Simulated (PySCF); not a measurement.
## A failing input for LiIn

```python
from pyscf import gto, dft

mol = gto.M(
    atom='Li 0 0 0; In 0 0 2.541',
    basis='sbkjc',
    charge=0,
    spin=0,
    verbose=4,
)
mf = dft.RKS(mol, xc='pw91')
mf.kernel()
mf.stability(internal=True, external=True)
mf.dip_moment()
print('orbital energies (hartree):', mf.mo_energy[..., max(0, mol.nelec[1]-3):mol.nelec[0]+3].round(4))
```

```bash
$ OMP_NUM_THREADS=1 python input.py
```

The log, shortened:

```
[earlier lines left out]

cycle= 8 E= -1426.21226294594  delta_E= 0.0727  |g|= 0.283  |ddm|= 12.7

cycle= 9 E= -1426.21477950145  delta_E= -0.00252  |g|= 0.276  |ddm|= 0.0892

cycle= 10 E= -1426.21100751011  delta_E= 0.00377  |g|= 0.286  |ddm|= 0.182

[30 cycles left out]
cycle= 41 E= -1426.2884134235  delta_E= -0.000311  |g|= 0.0253  |ddm|= 0.581

cycle= 42 E= -1426.22974081413  delta_E= 0.0587  |g|= 0.241  |ddm|= 12.1
cycle= 43 E= -1426.22784894631  delta_E= 0.00189  |g|= 0.248  |ddm|= 0.658
cycle= 44 E= -1426.25711415235  delta_E= -0.0293  |g|= 0.166  |ddm|= 4.34

cycle= 45 E= -1426.25408535767  delta_E= 0.00303  |g|= 0.176  |ddm|= 0.591
cycle= 46 E= -1426.27465937874  delta_E= -0.0206  |g|= 0.0937  |ddm|= 8.13

cycle= 47 E= -1426.28585140965  delta_E= -0.0112  |g|= 0.024  |ddm|= 6.06
cycle= 48 E= -1426.2698621365  delta_E= 0.016  |g|= 0.115  |ddm|= 8.77

cycle= 49 E= -1426.28506047247  delta_E= -0.0152  |g|= 0.0285  |ddm|= 4.34
cycle= 50 E= -1426.27401503549  delta_E= 0.011  |g|= 0.0904  |ddm|= 7.33
SCF not converged.
SCF energy = -1426.27401503549
rhf_internal: lowest eigs of H = [0.00283457 0.03840321 0.167032  ]
<class 'pyscf.dft.rks.RKS'> wavefunction is stable in the internal stability analysis
rhf_real2complex: lowest eigs of H = [-0.01166851 -0.00175354  0.02361018]
<class 'pyscf.dft.rks.RKS'> wavefunction has an real -> complex instability
rhf_external: lowest eigs of H = [-0.03835595 -0.02778972  0.00467993]
<class 'pyscf.dft.rks.RKS'> wavefunction has an RHF/RKS -> UHF/UKS instability
Dipole moment(X, Y, Z, Debye):  1.26574,  0.43046,  0.73588
orbital energies (hartree): [-0.3013 -0.2699 -0.2692 -0.267  -0.1821 -0.1821]
```

Q: Which setting is at fault, why, and what does a mended input give?

A: The core potential (off): this valence basis has no functions for the core electrons, which the core potential should remove. With this edit
```diff
+     ecp={'Li': 'sbkjc', 'In': 'sbkjc'},
```
the run finishes: E(SCF) = -189.410609 Eh, 13 cycles, μz(SCF) = -0.91 D, internal stable; real -> complex stable; RHF/RKS -> UHF/UKS unstable.

The stability test finds a lower solution, so these numbers belong to a saddle point. The bond length is a typed value, not an optimised one.

Run times: of two timed runs behind this (inputs of 2 atoms; 1 unconverged or failed), the shorter lasted 7.1 s of wall time and the longer 13 s, on one thread of Arm Neoverse N1. The hosts were shared, so the times are rough.
